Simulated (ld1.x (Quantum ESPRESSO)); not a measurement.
## Pseudopotential generation for Pd: ultrasoft, PBE, fully relativistic.

The input file (ld1.x (Quantum ESPRESSO) 7.5):

```
&input
   title='Pd', zed=46., rel=2, dft='PBE', iswitch=3,
   config='[Kr] 4d9 5s0 5p0', rel_dist='average',
   nld=5, rlderiv=3.75, eminld=-3.0, emaxld=5.0, deld=0.02
 /
 &inputp
   pseudotype=3, tm=.true., lloc=-1, rcloc=3.40,
   nlcc=.false.,
   which_augfun='PSQ', rmatch_augfun_nc=.true.,
   file_pseudopw='Pd.UPF', file_wfcaegen='ae.wfc', file_wfcncgen='nc.wfc', file_beta='beta', file_chi='chi', file_wfcusgen='us.wfc'
 /
6
5S  1  0   0.00   0.00  1.80  1.95  0.0
5S  1  0   0.00   0.55  1.80  1.95  0.0
5P  2  1   0.00   0.00  2.90  3.45  0.0
5P  2  1   0.00   1.50  2.90  3.45  0.0
4D  3  2   9.00   0.00  1.05  1.20  0.0
4D  3  2   0.00   2.00  1.05  1.20  0.0
 &test
   configts(1)='4d9 5s0 5p0'
 /
```

Command:

```bash
ld1.x < Pd.in > Pd.out
```

The program printed (shortened: banner, matrices, multipoles, cross overlaps and the repeated all-electron block are left out):

```
Program LD1 v.7.5
     --------------------------- All-electron run ----------------------------

     Pd
     dirac relativistic calculation

     atomic number is 46.00
     dft =PBE   lsd =0 sic =0 latt =0  beta=0.20 tr2=1.0E-14
     Exchange-correlation= PBE
                           (   1   4   3   4   0   0   0)
     mesh =1235 r(mesh) =  99.12271 a.u. xmin = -7.00 dx = 0.01250
     1 Ry =  13.60569312 eV, c = 137.03599908

     n l j   nl                  e(Ry)          e(Ha)          e(eV)
     Spin orbit split results
     1 0 0.5 1S 1( 2.00)     -1776.0253      -888.0127    -24164.0553
     2 0 0.5 2S 1( 2.00)      -259.9489      -129.9744     -3536.7849
     2 1 0.5 2P 1( 2.00)      -241.1712      -120.5856     -3281.3011
     2 1 1.5 2P 1( 4.00)      -229.4554      -114.7277     -3121.8992
     3 0 0.5 3S 1( 2.00)       -47.5523       -23.7761      -646.9819
     3 1 0.5 3P 1( 2.00)       -40.1425       -20.0712      -546.1659
     3 1 1.5 3P 1( 4.00)       -38.1005       -19.0502      -518.3833
     4 0 0.5 4S 1( 2.00)        -7.1020        -3.5510       -96.6277
     4 1 0.5 4P 1( 2.00)        -4.8143        -2.4072       -65.5024
     4 1 1.5 4P 1( 4.00)        -4.4871        -2.2435       -61.0495
     3 2 1.5 3D 1( 4.00)       -24.9848       -12.4924      -339.9357
     3 2 2.5 3D 1( 6.00)       -24.5777       -12.2888      -334.3966
     4 2 1.5 4D 1( 3.60)        -1.0954        -0.5477       -14.9034
     4 2 2.5 4D 1( 5.40)        -1.0601        -0.5301       -14.4239
     5 0 0.5 5S 1( 0.00)        -0.8116        -0.4058       -11.0417
     5 1 0.5 5P 1( 0.00)        -0.4718        -0.2359        -6.4198
     5 1 1.5 5P 1( 0.00)        -0.4539        -0.2270        -6.1760
     Averaged results
     1 0     1S 1( 2.00)     -1776.0253      -888.0127    -24164.0553
     2 0     2S 1( 2.00)      -259.9489      -129.9744     -3536.7849
     2 1     2P 1( 6.00)      -233.3606      -116.6803     -3175.0332
     3 0     3S 1( 2.00)       -47.5523       -23.7761      -646.9819
     3 1     3P 1( 6.00)       -38.7811       -19.3906      -527.6441
     4 0     4S 1( 2.00)        -7.1020        -3.5510       -96.6277
     4 1     4P 1( 6.00)        -4.5962        -2.2981       -62.5338
     3 2     3D 1(10.00)       -24.7405       -12.3703      -336.6122
     4 2     4D 1( 9.00)        -1.0742        -0.5371       -14.6157
     5 0     5S 1( 0.00)        -0.8116        -0.4058       -11.0417
     5 1     5P 1( 0.00)        -0.4599        -0.2300        -6.2573

     final scf error:  6.7E-15 reached in  24 iterations

     Etot =  -10093.217759 Ry,   -5046.608879 Ha, -137325.223448 eV

     Ekin =   10542.636039 Ry,    5271.318020 Ha,  143439.870658 eV
     Encl =  -24430.049279 Ry,  -12215.024639 Ha, -332387.753463 eV
     Eh   =    4082.001736 Ry,    2041.000868 Ha,   55538.462941 eV
     Exc  =    -287.806255 Ry,    -143.903127 Ha,   -3915.803584 eV

     normalization and overlap integrals

     s(1S/1S) =  1.000000  <r> =   0.0319  <r2> =    0.0014  r(max) =   0.0207
     s(2S/2S) =  1.000000  <r> =   0.1380  <r2> =    0.0225  r(max) =   0.1175
     s(2P/2P) =  1.000000  <r> =   0.1171  <r2> =    0.0169  r(max) =   0.0904
     s(2P/2P) =  1.000000  <r> =   0.1221  <r2> =    0.0182  r(max) =   0.0950
     s(3S/3S) =  1.000000  <r> =   0.3790  <r2> =    0.1645  r(max) =   0.3401
     s(3P/3P) =  1.000000  <r> =   0.3712  <r2> =    0.1603  r(max) =   0.3275
     s(3P/3P) =  1.000000  <r> =   0.3820  <r2> =    0.1696  r(max) =   0.3401
     s(4S/4S) =  1.000000  <r> =   0.9455  <r2> =    1.0139  r(max) =   0.8469
     s(4P/4P) =  1.000000  <r> =   1.0192  <r2> =    1.1917  r(max) =   0.8903
     s(4P/4P) =  1.000000  <r> =   1.0506  <r2> =    1.2668  r(max) =   0.9129
     s(3D/3D) =  1.000000  <r> =   0.3556  <r2> =    0.1510  r(max) =   0.2819
     s(3D/3D) =  1.000000  <r> =   0.3591  <r2> =    0.1538  r(max) =   0.2819
     s(4D/4D) =  1.000000  <r> =   1.4483  <r2> =    2.5696  r(max) =   1.0875
     s(4D/4D) =  1.000000  <r> =   1.4703  <r2> =    2.6521  r(max) =   1.0875
     s(5S/5S) =  1.000000  <r> =   2.8979  <r2> =    9.5640  r(max) =   2.4507
     s(5P/5P) =  1.000000  <r> =   3.7051  <r2> =   15.7426  r(max) =   3.0690
     s(5P/5P) =  1.000000  <r> =   3.8146  <r2> =   16.6651  r(max) =   3.1863

     ------------------------ End of All-electron run ------------------------

     --------------------- Generating US pseudopotential ---------------------

      Generating local potential from pseudized AE potential:
      Matching radius rcloc =   3.4000

      Local pseudo, rcloc= 3.392 Estimated cut-off energy=     1.99 Ry

     Fully relativistic calculation: |psi|^2

     Wfc 5S LC norm =  0.99995474 SC norm =  0.00004444 missing  0.00000083

     Wfc 5P LC norm =  0.99997357 SC norm =  0.00002625 missing  0.00000018

     Wfc 5P LC norm =  0.99997503 SC norm =  0.00002274 missing  0.00000223

     Wfc 4D LC norm =  0.99981028 SC norm =  0.00018971 missing  0.00000001

     Wfc 4D LC norm =  0.99981511 SC norm =  0.00018479 missing  0.00000010
      Wfc-us  5S rcutus= 1.957  Estimated cut-off energy=    31.11 Ry
      Wfc-us  5S rcutus= 1.957  Estimated cut-off energy=    11.99 Ry
      Wfc-us  5P rcutus= 3.478  Estimated cut-off energy=     6.33 Ry
      Wfc-us  5P rcutus= 3.478  Estimated cut-off energy=     6.29 Ry
      Wfc-us  5P rcutus= 3.478  Estimated cut-off energy=    12.96 Ry
      Wfc-us  5P rcutus= 3.478  Estimated cut-off energy=    12.74 Ry
      Wfc-us  4D rcutus= 1.187  Estimated cut-off energy=    79.52 Ry
      Wfc-us  4D rcutus= 1.187  Estimated cut-off energy=    79.42 Ry
      Wfc-us  4D rcutus= 1.187  Estimated cut-off energy=    87.85 Ry
      Wfc-us  4D rcutus= 1.187  Estimated cut-off energy=    87.44 Ry

     Q pseudized with Bessel functions
     Expected ecutrho=     375.1618 due to l1=  2   l2=  2

     ------------------- End of pseudopotential generation -------------------

     Computing logarithmic derivative in   3.77209

       Warning: n=1, l=0 expected 0 nodes, found 1
       Setting wfc to zero for this iteration
       (This warning will only be printed once per wavefunction)

       Zero norm: self consistency problem; state:  3 (l=  0, j=0.5)
     Computing logarithmic derivative in   3.77209
     Computing the partial wave expansion
     R is outside the sphere for l=    0 j= 0.50
     R is outside the sphere for l=    0 j= 0.50
     R is outside the sphere for l=    1 j= 0.50
     R is outside the sphere for l=    1 j= 0.50
     R is outside the sphere for l=    1 j= 1.50
     R is outside the sphere for l=    1 j= 1.50
     R is outside the sphere for l=    2 j= 1.50
     R is outside the sphere for l=    2 j= 1.50
     R is outside the sphere for l=    2 j= 2.50
     R is outside the sphere for l=    2 j= 2.50

     ---------------------- Testing the pseudopotential ----------------------

     Pd
     dirac relativistic calculation

     atomic number is 46.00   valence charge is 10.00
     dft =PBE   lsd =0 sic =0 latt =0  beta=0.20 tr2=1.0E-14
     mesh =1235 r(mesh) =  99.12271 xmin = -7.00 dx = 0.01250

     n l  j  nl             e AE (Ry)       e PS (Ry)    De AE-PS (Ry)
     3 2 1.5 4D   1( 3.60)       -1.09538       -1.09538       -0.00000
     3 2 2.5 4D   1( 5.40)       -1.06014       -1.06014        0.00000
     1 0 0.5 5S   1( 0.00)       -0.81155       -0.81155        0.00000
     2 1 0.5 5P   1( 0.00)       -0.47185       -0.47185       -0.00000
     2 1 1.5 5P   1( 0.00)       -0.45393       -0.45393        0.00000

     eps = 1.1E-16  iter =  3

     Etot =  -10093.217759 Ry,   -5046.608879 Ha, -137325.223448 eV
     Etotps =   -57.498540 Ry,     -28.749270 Ha,    -782.307487 eV

     Ekin =      57.950151 Ry,      28.975075 Ha,     788.451966 eV
     Encl =    -109.252877 Ry,     -54.626438 Ha,   -1486.461111 eV
     Ehrt =      50.569699 Ry,      25.284850 Ha,     688.035809 eV
     Ecxc =      -9.240137 Ry,      -4.620069 Ha,    -125.718472 eV
     Epseu=     -47.525376 Ry,     -23.762688 Ha,    -646.615678 eV

     ---------------------- End of pseudopotential test ----------------------
```

The ghost test of this file was not conclusive. Its overlap operator is not positive definite in a basis up to 400 Ry (lowest eigenvalue s -0.03), so the file is unfit for use: the generalised eigenproblem breaks down once the basis is large enough, and its test numbers describe a broken file.

Generation and configuration tests took about 4.3 s on one core of a shared server CPU.

Transferability test of the new file with ld1.x, input:

```
&input
   title='Pd', zed=46., rel=2, dft='PBE', iswitch=2,
   config='[Kr] 4d9 5s0 5p0', rel_dist='average'
 /
 &test
   file_pseudo='Pd.UPF', nconf=8,
   configts(1)='4d9 5s0 5p0',
   configts(2)='4d10 5s0 5p0',
   configts(3)='4d8 5s0 5p0',
   configts(4)='4d7 5s0 5p0',
   configts(5)='4d9.5 5s0 5p0',
   configts(6)='4d9 5s1 5p0',
   configts(7)='4d6 5s0 5p0',
   configts(8)='4d9 5s0 5p1'
 /
```

```bash
ld1.x < Pd.test.in > Pd.test.out
```

Pseudopotential blocks of its output, shortened (energy terms left out; the distinct warnings before each block abridged to one line each):

```
     Warning: n=1, l=0 expected 0 nodes, found 1
     ---------------------- Testing the pseudopotential ----------------------

     n l  j  nl             e AE (Ry)       e PS (Ry)    De AE-PS (Ry)
     3 2 1.5 4D   1( 3.60)       -1.09538       -1.09538       -0.00000
     3 2 2.5 4D   1( 5.40)       -1.06014       -1.06014        0.00000
     1 0 0.5 5S   1( 0.00)       -0.81155       -0.81155        0.00000
     2 1 0.5 5P   1( 0.00)       -0.47185       -0.47185       -0.00000
     2 1 1.5 5P   1( 0.00)       -0.45393       -0.45393        0.00000

     eps = 1.1E-16  iter =  3

     Etot =  -10093.217759 Ry,   -5046.608879 Ha, -137325.223448 eV
     Etotps =   -57.498540 Ry,     -28.749270 Ha,    -782.307487 eV

     ---------------------- End of pseudopotential test ----------------------

          ---------------------- Testing the pseudopotential ----------------------

     n l  j  nl             e AE (Ry)       e PS (Ry)    De AE-PS (Ry)
     3 2 1.5 4D   1( 4.00)       -0.31722       -0.31783        0.00060
     3 2 2.5 4D   1( 6.00)       -0.28527       -0.28602        0.00075
     1 0 0.5 5S   1( 0.00)       -0.24433       -0.24433        0.00000
     2 1 0.5 5P   1( 0.00)       -0.02668       -0.02763        0.00094
     2 1 1.5 5P   1( 0.00)       -0.02166       -0.02247        0.00081

     eps = 1.6E-15  iter =  9

     Etot =  -10093.888029 Ry,   -5046.944015 Ha, -137334.342941 eV
     Etotps =   -58.168951 Ry,     -29.084475 Ha,    -791.428895 eV
     dEtot_ae =      -0.670270 Ry
     dEtot_ps =      -0.670411 Ry,   Delta E=       0.000141 Ry

     ---------------------- End of pseudopotential test ----------------------

          Warning: n=3, l=2 expected 0 nodes, found 1
     ---------------------- Testing the pseudopotential ----------------------

     n l  j  nl             e AE (Ry)       e PS (Ry)    De AE-PS (Ry)
     3 2 1.5 4D   1( 3.20)       -2.03137       -2.03611        0.00474
     3 2 2.5 4D   1( 4.80)       -1.99266       -1.99710        0.00445
     1 0 0.5 5S   1( 0.00)       -1.48797       -1.47801       -0.00996  !
     2 1 0.5 5P   1( 0.00)       -1.05557       -1.04736       -0.00820  !
     2 1 1.5 5P   1( 0.00)       -1.02514       -1.01715       -0.00799  !

     eps = 3.0E-15  iter =  7

     Etot =  -10091.687592 Ry,   -5045.843796 Ha, -137304.404470 eV
     Etotps =   -55.966729 Ry,     -27.983364 Ha,    -761.466139 eV
     dEtot_ae =       1.530167 Ry
     dEtot_ps =       1.531811 Ry,   Delta E=      -0.001644 Ry

     ---------------------- End of pseudopotential test ----------------------

          ---------------------- Testing the pseudopotential ----------------------

     n l  j  nl             e AE (Ry)       e PS (Ry)    De AE-PS (Ry)
     3 2 1.5 4D   1( 2.80)       -3.08514       -3.10370        0.01856  !
     3 2 2.5 4D   1( 4.20)       -3.04283       -3.06067        0.01784  !
     1 0 0.5 5S   1( 0.00)       -2.24704       -2.48894        0.24190  !
     2 1 0.5 5P   1( 0.00)       -1.73373       -1.70647       -0.02726  !
     2 1 1.5 5P   1( 0.00)       -1.69072       -1.66150       -0.02922  !

     eps = 7.2E-15  iter =  9

     Etot =  -10089.162394 Ry,   -5044.581197 Ha, -137270.047396 eV
     Etotps =   -53.431018 Ry,     -26.715509 Ha,    -726.966032 eV
     dEtot_ae =       4.055365 Ry
     dEtot_ps =       4.067522 Ry,   Delta E=      -0.012157 Ry

     ---------------------- End of pseudopotential test ----------------------

          ---------------------- Testing the pseudopotential ----------------------

     n l  j  nl             e AE (Ry)       e PS (Ry)    De AE-PS (Ry)
     3 2 1.5 4D   1( 3.80)       -0.68255       -0.68252       -0.00003
     3 2 2.5 4D   1( 5.70)       -0.64897       -0.64904        0.00007
     1 0 0.5 5S   1( 0.00)       -0.51156       -0.51156        0.00000
     2 1 0.5 5P   1( 0.00)       -0.22623       -0.22740        0.00117
     2 1 1.5 5P   1( 0.00)       -0.21457       -0.21562        0.00105

     eps = 2.6E-15  iter = 10

     Etot =  -10093.650159 Ry,   -5046.825079 Ha, -137331.106547 eV
     Etotps =   -57.930910 Ry,     -28.965455 Ha,    -788.190184 eV
     dEtot_ae =      -0.432400 Ry
     dEtot_ps =      -0.432370 Ry,   Delta E=      -0.000030 Ry

     ---------------------- End of pseudopotential test ----------------------

          BEWARE! Errors in PS-KS equations
     Warning: n=2, l=1 expected 0 nodes, found 3
     ---------------------- Testing the pseudopotential ----------------------

     n l  j  nl             e AE (Ry)       e PS (Ry)    De AE-PS (Ry)
     3 2 1.5 4D   1( 3.60)       -0.51250       -0.04462       -0.46788  !
     3 2 2.5 4D   1( 5.40)       -0.47797       -0.04171       -0.43626  !
     1 0 0.5 5S   1( 1.00)       -0.32011       -0.32011        0.00000
     2 1 0.5 5P   1( 0.00)       -0.06380       -0.06380        0.00000
     2 1 1.5 5P   1( 0.00)       -0.05589       -0.05589        0.00000

     eps = 7.7E-15  iter = 27

     Etot =  -10093.777529 Ry,   -5046.888764 Ha, -137332.839511 eV
     Etotps =    -0.706001 Ry,      -0.353001 Ha,      -9.605635 eV
     dEtot_ae =      -0.559770 Ry
     dEtot_ps =      56.792539 Ry,   Delta E=     -57.352309 Ry

     ---------------------- End of pseudopotential test ----------------------

          ---------------------- Testing the pseudopotential ----------------------

     n l  j  nl             e AE (Ry)       e PS (Ry)    De AE-PS (Ry)
     3 2 1.5 4D   1( 2.40)       -4.23548       -4.27783        0.04236  !
     3 2 2.5 4D   1( 3.60)       -4.18946       -4.23059        0.04113  !
     1 0 0.5 5S   1( 0.00)       -3.07518       -3.58376        0.50858  !
     2 1 0.5 5P   1( 0.00)       -2.48869       -2.43016       -0.05853  !
     2 1 1.5 5P   1( 0.00)       -2.43304       -2.36238       -0.07066  !

     eps = 8.9E-15  iter =  7

     Etot =  -10085.535982 Ry,   -5042.767991 Ha, -137220.707554 eV
     Etotps =   -49.775517 Ry,     -24.887758 Ha,    -677.230408 eV
     dEtot_ae =       7.681776 Ry
     dEtot_ps =       7.723023 Ry,   Delta E=      -0.041246 Ry

     ---------------------- End of pseudopotential test ----------------------

          ---------------------- Testing the pseudopotential ----------------------

     n l  j  nl             e AE (Ry)       e PS (Ry)    De AE-PS (Ry)
     3 2 1.5 4D   1( 3.60)       -0.64815       -0.64958        0.00143
     3 2 2.5 4D   1( 5.40)       -0.61319       -0.61457        0.00138
     1 0 0.5 5S   1( 0.00)       -0.41259       -0.41259        0.00000
     2 1 0.5 5P   1( 0.33)       -0.13194       -0.13226        0.00032
     2 1 1.5 5P   1( 0.67)       -0.12171       -0.12201        0.00030

     eps = 6.9E-15  iter = 11

     Etot =  -10093.503064 Ry,   -5046.751532 Ha, -137329.105219 eV
     Etotps =   -57.784126 Ry,     -28.892063 Ha,    -786.193091 eV
     dEtot_ae =      -0.285305 Ry
     dEtot_ps =      -0.285587 Ry,   Delta E=       0.000282 Ry

     ---------------------- End of pseudopotential test ----------------------
```
